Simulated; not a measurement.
Reaction (cleavage of the Si–Si bond): `C[SiH](O)[Si](O)(F)F` + NH₃ → `N[Si](O)(F)F` + `C[SiH2]O`

Computed with an electronic-structure code on PBE0-D4/def2-TZVP structures; ΔE is electronic, products minus reactants. CBS: MP2 limit from def2 TZ/QZ plus the TZ coupled-cluster correction, frozen cores. This one scheme is used for every species. Functionals use def2-TZVPP. B3LYP here is the variant with VWN-RPA as its local correlation; programs differ in this. One conformer a species, not always the lowest.

```csv
level,ΔE (kcal/mol),difference from CCSD(T)/CBS
PBE-D4,-14.4,6.2
r2SCAN-D4,-19.7,0.9
PBE0-D4,-17.2,3.4
B3LYP-D4,-18.5,2.1
ωB97X-V,-19.4,1.2
ωB97M-V,-21.0,-0.4
B2PLYP,-21.1,-0.5
PBE,-15.5,5.1
r2SCAN,-20.1,0.5
PBE0,-18.3,2.3
B3LYP,-20.2,0.4
HF/def2-TZVPP,-26.3,-5.7
MP2/def2-TZVPP,-22.2,-1.6
SCS-MP2/def2-TZVPP,-22.5,-1.9
CCSD/def2-TZVPP,-21.9,-1.3
CCSD(T)/def2-TZVPP,-21.0,-0.4
HF/def2-QZVPP,-26.6,-6.0
MP2/def2-QZVPP,-22.1,-1.5
SCS-MP2/def2-QZVPP,-22.4,-1.8
HF/CBS(def2),-26.6,-6.0
MP2/CBS(def2),-21.8,-1.2
CCSD/CBS(def2),-21.5,-0.9
CCSD(T)/CBS,-20.6,0
```

Largest T1 diagnostic among the species: 0.012.

The D4 term adds +1.7 kcal/mol with B3LYP and +1.1 kcal/mol with PBE0; it sums over pairs of atoms, weighted by their polarisabilities, and B3LYP, whose exchange is more repulsive, gets the larger term. In def2-TZVPP, CCSD(T) changes the Hartree–Fock value by +5.3 kcal/mol (the triples alone add +0.9 kcal/mol) and MP2 changes it by +4.1 kcal/mol. From PBE to PBE0 (25 % exact exchange), in def2-TZVPP and without D4, ΔE moves by −2.8 kcal/mol.

CCSD(T)/CBS has its own doubt, a few kJ/mol and more with outer-core shells, so smaller differences from it don't rank the levels.

Wall-clock times of runs on species here (4 to 13 atoms): PBE0-D4/def2-TZVPP single point (4 runs), 0.46 to 2.9 s each on 2 threads, plus one NVIDIA H100 GPU for one of the runs; PBE0-D4/def2-TZVP vibrational analysis (3 runs), 7.5 s to 2.1 min each on 2 threads. The processor was AMD EPYC 7R13 (where recorded). Some hosts and some GPUs were shared, and the program was a development build.
